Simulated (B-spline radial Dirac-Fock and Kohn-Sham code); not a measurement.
## Th⁴⁶⁺: eigenvalues, ΔSCF and the reference

System: Th⁴⁶⁺ in the configuration 1s2 2s2 2p6 3s2 3p6 3d10 4s2 4p6 4d8.

The density-functional columns are spherical, spin-unpolarised Dirac-Kohn-Sham results without Breit or QED terms: −ε is minus the orbital energy of the initial state and ΔSCF the difference of two total energies. The reference in the last column comes from relaxed Dirac-Fock hole states (ΔSCF) with Breit and QED corrections and a finite nucleus. All numbers are from a radial finite-basis atomic code, in eV; a selection of levels is shown. The Kohn-Sham columns are given as differences from the reference. For the 1s level of heavy atoms much of the gap between ΔSCF and the reference is the Breit and QED part, -682.9 eV here; for other levels the error of the functional can be larger.

```
     level  LDA −ε − DF  LDA ΔSCF − DF  Dirac-Fock
    K (1s)        -97.0         +677.1    111832.0
   L1 (2s)       -212.4          -39.5     22666.9
L2 (2p1/2)       -143.0          +74.0     21882.2
L3 (2p3/2)       -179.5           -2.5     18489.5
   M1 (3s)       -131.3          -61.5      7331.6
M2 (3p1/2)       -106.7          -32.5      6982.9
M3 (3p3/2)       -105.6          -38.9      6181.9
   N1 (4s)        -64.0          -27.2      3232.8
N2 (4p1/2)        -48.8          -11.6      3073.0
N3 (4p3/2)        -49.8          -15.4      2823.3
 N4,5 (4d)        -32.5           +2.7      2547.6
```

Values without a named source are computed, but for edge energies of neutral atoms, which are taken from tables.
